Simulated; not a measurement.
Species: Mc. Configuration: [Rn] 5f14 6d10 7s2 7p3 (a chosen configuration; the ground configuration is not known).

Method: scalar-relativistic Kohn-Sham, SCAN, spin-polarised, spherical densities, finite nucleus; open shells are filled with parallel spins first (spin-orbit coupling, left out, can overturn this in heavy ions); meta-GGA in the generalised Kohn-Sham scheme; Fermi nuclear charge, rms radius 6.1 fm (estimated from 0.836 A^(1/3) + 0.57 fm); computed with a radial shooting solver on a logarithmic mesh with Libxc functionals.

Energy parts (eV):
part                       energy
total                 -1372385.11
kinetic                1862606.16
electron-nucleus      -3698590.24
Hartree                 483170.35
exchange-correlation    -19571.39

Orbitals (lengths in bohr, moments of r in powers of bohr):
| orbital | occ. | eigenvalue (eV) | <r^4> | <r^2> |
|---|---|---|---|---|
| 1s up | 1 | -207047.6 | 5.219e-08 | 0.0001275 |
| 1s down | 1 | -207047.6 | 5.219e-08 | 0.0001275 |
| 2s up | 1 | -42784.40 | 6.214e-06 | 0.001845 |
| 2s down | 1 | -42784.39 | 6.214e-06 | 0.001845 |
| 2p up | 3 | -31477.00 | 8.051e-06 | 0.001988 |
| 2p down | 3 | -31476.98 | 8.051e-06 | 0.001988 |
| 3s up | 1 | -11567.90 | 0.0002229 | 0.01208 |
| 3s down | 1 | -11567.87 | 0.0002229 | 0.01208 |
| 3p up | 3 | -8558.022 | 0.0003484 | 0.01490 |
| 3p down | 3 | -8557.999 | 0.0003484 | 0.01490 |
| 3d up | 5 | -6830.178 | 0.0002852 | 0.01283 |
| 3d down | 5 | -6830.157 | 0.0002852 | 0.01283 |
| 4s up | 1 | -3364.545 | 0.004144 | 0.05395 |
| 4s down | 1 | -3364.523 | 0.004145 | 0.05395 |
| 4p up | 3 | -2391.256 | 0.006992 | 0.06961 |
| 4p down | 3 | -2391.240 | 0.006992 | 0.06961 |
| 4d up | 5 | -1731.977 | 0.008562 | 0.07534 |
| 4d down | 5 | -1731.956 | 0.008562 | 0.07534 |
| 4f up | 7 | -1135.274 | 0.007665 | 0.06772 |
| 4f down | 7 | -1135.249 | 0.007665 | 0.06772 |
| 5s down | 1 | -900.9363 | 0.05901 | 0.2067 |
| 5s up | 1 | -900.9260 | 0.05898 | 0.2067 |
| 5p down | 3 | -576.3626 | 0.1097 | 0.2802 |
| 5p up | 3 | -576.2873 | 0.1097 | 0.2801 |
| 5d down | 5 | -332.9727 | 0.1843 | 0.3562 |
| 5d up | 5 | -332.9065 | 0.1841 | 0.3561 |
| 6s down | 1 | -175.4999 | 0.9729 | 0.8359 |
| 6s up | 1 | -175.2020 | 0.9607 | 0.8316 |
| 5f up | 7 | -112.2357 | 0.4002 | 0.4965 |
| 5f down | 7 | -112.2022 | 0.4015 | 0.4968 |
| 6p down | 3 | -86.2423 | 2.436 | 1.307 |
| 6p up | 3 | -85.6319 | 2.425 | 1.302 |
| 6d down | 5 | -21.8302 | 9.372 | 2.418 |
| 6d up | 5 | -21.7265 | 10.50 | 2.514 |
| 7s up | 1 | -18.8483 | 39.43 | 5.069 |
| 7s down | 1 | -17.6817 | 32.41 | 4.663 |
| 7p up | 3 | -5.2262 | 216.2 | 11.56 |

The highest occupied level is 7p up at -5.226 eV. The electron density at the nucleus is 5.382e+07 e/bohr^3 (large components only). Summed over all electrons, <r^2> = 93.67 bohr^2, which gives a Langevin (diamagnetic) susceptibility term of -74.2 x 10^-6 cm^3/mol.

The calculation behind this took 0.78 s of wall time on one thread (processor not recorded).
